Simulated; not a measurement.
PBE against PBE0 for W(O)Cl4. Each level is taken at its own relaxed geometries (where no basis is named, def2-TZVP with def2 ECPs; DFT functionals carry a dispersion term only where D3 is named).

The structure compared is the lowest at PBE0 among those that both levels reach and that pass the checks made (modes over 15 cm⁻¹, clear bonding, no singlet with degenerate open orbitals and, where defined, T1 under 0.022 for singlets or 0.03 for open shells and <S²> within 0.1 of the pure value). Its geometry at PBE0:

```xyz
6

W      0.0753    -0.0236    -0.0415
O      1.4837    -0.4646    -0.8183
Cl     0.4739    -0.5368     2.1527
Cl    -1.2516     0.7803    -1.7237
Cl    -1.2097    -1.9157    -0.1124
Cl     0.4285     2.1604     0.5433
```
Charge 0, spin multiplicity 1.

| quantity | PBE | r2SCAN | B3LYP (VWN5) | PBE0 | PBE − PBE0 |
|---|---|---|---|---|---|
| mean Cl–W bond of the singlet (Å) | 2.307 | 2.297 | 2.311 | 2.288 | +0.018 |
| mean O–W bond of the singlet (Å) | 1.693 | 1.681 | 1.680 | 1.668 | +0.026 |
| highest mode of the singlet (cm⁻¹) | 1017 | 1055 | 1058 | 1087 | -71 |
| harmonic zero-point energy of the singlet (kcal/mol) | 5.27 | 5.45 | 5.37 | 5.52 | -0.25 |

Singlets are unrestricted at PBE, r2SCAN, B3LYP (VWN5), PBE0. Only some starts were tried; other isomers or loose complexes may lie lower. Multiplicity 3 is left out (borderline bonding at PBE0). Multiplicity 5 is left out (unconverged or unlike at the two levels, or too high above the lowest end found). Modes are matched by rank, not by symmetry. 

PBE0 is itself an approximate functional, so these are differences between two approximations. Differences are taken before rounding.
Like structures have the same bonds, angles within 12° and torsions within 30°; open shells and d-metal species must also agree within 0.045 Å and 12 % in the top mode, and such a diatomic may not be both longer by over 0.015 Å and stiffer by over 3 % at one level, to screen out the grossest mismatches of electronic state.
Spin–orbit coupling is left out, which matters for heavy atoms.
Bonds are judged by distance (1.2 times the sum of covalent radii, 1.32 for bridging hydrogen, 1.5 where pieces are held stiffly; atoms across a flat four-ring of two O, N, S or halogen bridges, and doubly bridged s-block atoms, are not joined).
